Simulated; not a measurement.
Harmonic frequencies (cm⁻¹) at PBE0-D4/def2-TZVP from the program: 16, 88, 216, 323, 423, 447, 495, 572, 775, 879, 882, 1836, 2142, 2152, 2165.

Task: Which molecule is it?
A. `[F][InH][GeH3]`
B. `[F][GeH2][InH2]`
C. `[CH3][InH2]`
D. `[CH3][InH][Br]`

Result: A.

Wall times of runs on species here: PBE0-D4/def2-TZVP vibrational analysis (4 runs), 83 s to 3.1 min each. They ran on 2 to 4 threads of Arm Neoverse V1 (where recorded). Some shared hosts; development build.
